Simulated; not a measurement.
Calculated with an electronic-structure code (gas phase, PBE0-D4/def2-TZVP geometries, no zero-point term in ΔE). CCSD(T)/CBS is the MP2 limit (def2-TZVPP, def2-QZVPP) plus CCSD(T) − MP2 in def2-TZVPP, frozen cores. This one scheme is used for every species. DFT in def2-TZVPP. B3LYP here is the variant with VWN-RPA as its local correlation; programs differ in this. One conformer a species, not always the lowest.

`BC(=C)C[SiH3]` + `OB(O)O` → `OB(O)O[SiH3]` + `BC(=C)C`  (ligand exchange at the Si–C bond)

```csv
level,ΔE (kcal/mol),difference from CCSD(T)/CBS
PBE-D4,-18.5,3.5
r2SCAN-D4,-21.5,0.5
ωB97X-V,-22.1,-0.1
ωB97M-V,-21.7,0.3
B2PLYP,-23.3,-1.3
PBE,-19.3,2.7
r2SCAN,-21.8,0.2
PBE0,-20.3,1.7
B3LYP,-23.6,-1.6
MP2/def2-TZVPP,-21.8,0.2
SCS-MP2/def2-TZVPP,-23.2,-1.2
CCSD/def2-TZVPP,-22.8,-0.8
HF/def2-QZVPP,-28.3,-6.3
SCS-MP2/def2-QZVPP,-23.4,-1.4
HF/CBS(def2),-28.4,-6.4
CCSD/CBS(def2),-22.9,-0.9
CCSD(T)/CBS,-22.0,0
```

Largest T1 diagnostic among the species: 0.012.

The D4 term adds +1.2 kcal/mol with B3LYP and +0.7 kcal/mol with PBE0; it sums over pairs of atoms, weighted by their polarisabilities, and B3LYP, whose exchange is more repulsive, gets the larger term. In def2-TZVPP, CCSD(T) changes the Hartree–Fock value by +6.0 kcal/mol (the triples alone add +0.9 kcal/mol) and MP2 changes it by +6.2 kcal/mol.

CCSD(T)/CBS has its own doubt, a few kJ/mol and more with outer-core shells, so smaller differences from it don't rank the levels.

Wall times of runs on species here (7 to 14 atoms): PBE-D4/def2-TZVPP single point (4 runs), 1.2 to 3 s each; wB97X-V/def2-TZVPP single point (4 runs), 3.3 to 7 s each; PBE0-D4/def2-TZVP relaxation (4 runs), 8.5 to 25 s each; PBE0-D4/def2-TZVP vibrational analysis (3 runs), 1.9 to 3.2 min each. They ran on 2 to 4 threads of various AMD EPYC, Arm Neoverse and Intel Xeon processors. The hosts were shared with other jobs. The program was a development build.
